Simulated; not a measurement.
A set of 12 reactions (ligand exchange), with CCSD(T)/CBS values in kJ/mol:

```tsv
reaction	ΔE
`BC(O)[SiH3]` + `[OH][GeH]([F])[SH]` → `[OH][GeH]([F])[S][SiH3]` + `BCO`	-64.9
`[NH2][W](=[O])(=[O])[Cl]` + H–F → `[NH2][W](=[O])(=[O])[F]` + HCl	10.2
`[SiH3]N[SiH2]O[SiH3]` + `[OH][In]([OH])[OH]` → `[OH][In]([OH])[O][SiH3]` + `N[SiH2]O[SiH3]`	-45.2
`[NH2][Sn][Cl]` + CH₃SH → `C[S][Sn][NH2]` + HCl	45.5
`CN(C)B[SiH3]` + NH₃ → `CN(C)BN` + SiH₄	-96.1
`O[SiH](O)[SiH2][SiH3]` + H₂S → `O[SiH](S)[SiH2][SiH3]` + H₂O	37.1
`BN[SiH](C)Cl` + CH₃OH → `CO[SiH](C)Cl` + `BN`	-54.2
`CB(O)[SiH3]` + NH₃ → `CB(N)O` + SiH₄	-130.6
`[CH3][GeH]([CH3])[C]#N` + HCl → `[CH3][GeH]([CH3])[Cl]` + `C#N`	-49.7
`N[SiH2]O[SiH2][SiH3]` + NH₃ → `N[SiH2]N` + `O[SiH2][SiH3]`	71.1
`F[SiH2]N([SiH3])[SiH3]` + `[OH][Al]([OH])[O][SiH3]` → `[OH][Al]([O][SiH3])[O][SiH3]` + `F[SiH2]N[SiH3]`	-53.3
`OB1CC1` + H–F → `FB1CC1` + H₂O	3.1
```

Calculated with an electronic-structure code (gas phase, PBE0-D4/def2-TZVP geometries, no zero-point term in ΔE). CBS: MP2 limit from def2 TZ/QZ plus the TZ coupled-cluster correction, frozen cores. This one scheme is used for every species. DFT in def2-TZVPP. B3LYP here is the variant with VWN-RPA as its local correlation; programs differ in this. def2 core potentials past Kr. For Ge, In, Sn, W outer-core shells are correlated without core-valence functions, which leaves a few kJ/mol of doubt a bond. Scalar relativity is left out up to krypton. Each species was taken in one conformer, which may not be the lowest. Close contacts that the SMILES don't draw, and that count in the energies: O···B 1.68 Å in `BCO`.

Problem. Give the mean, mean absolute and largest difference (level minus CCSD(T)/CBS, kJ/mol) for: PBE-D4, r2SCAN-D4, B3LYP-D4, ωB97X-V, ωB97M-V, PBE, B3LYP, HF/def2-TZVPP, MP2/def2-TZVPP, CCSD/def2-TZVPP, CCSD(T)/def2-TZVPP, HF/def2-QZVPP, MP2/CBS(def2), CCSD/CBS(def2). (Best estimate.)

Solution. The calculation gave: 
```tsv
level	mean	mean absolute	largest
PBE-D4	1.2	5.8	11.6
r2SCAN-D4	-1.8	3.3	-13.4
B3LYP-D4	-1.1	4.9	-12.0
ωB97X-V	-1.6	4.1	-17.8
ωB97M-V	-1.8	4.2	-14.0
PBE	-0.1	5.3	-13.5
B3LYP	-3.1	8.9	-17.9
HF/def2-TZVPP	-6.0	15.6	-26.3
MP2/def2-TZVPP	-0.4	4.0	12.2
CCSD/def2-TZVPP	-0.6	3.7	9.0
CCSD(T)/def2-TZVPP	0.2	1.9	5.8
HF/def2-QZVPP	-6.0	16.3	-26.7
MP2/CBS(def2)	-0.6	4.0	16.1
CCSD/CBS(def2)	-0.8	2.5	4.6
```

The largest T1 diagnostic in the set is 0.022, for `[NH2][W](=[O])(=[O])[F]` (customary mark 0.02).

CCSD(T)/CBS is a level of theory with its own doubt, and the functionals carry their triple-zeta basis error, so these figures describe this set and don't rank the functionals.

Wall times of runs on species here (2 to 15 atoms): PBE-D4/def2-TZVPP single point (41 runs), 0.2 to 6 s each on 2 to 8 threads, plus one NVIDIA H100 GPU for 2 of the runs; B97M-V/def2-TZVPP single point (34 runs), 0.45 to 14 s each on 2 to 8 threads; CCSD(T)/def2-QZVPP single point (15 runs), 0.75 to 87 s each on 2 to 4 threads, plus one NVIDIA H100 GPU for 5 of the runs; PBE0-D4/def2-TZVP vibrational analysis (34 runs), 0.8 s to 4.6 min each on 2 to 8 threads, plus one NVIDIA H100 GPU for one of the runs. They ran on various AMD EPYC, Arm Neoverse and Intel Xeon processors (where recorded). Some hosts and some GPUs were shared, and the program was a development build.
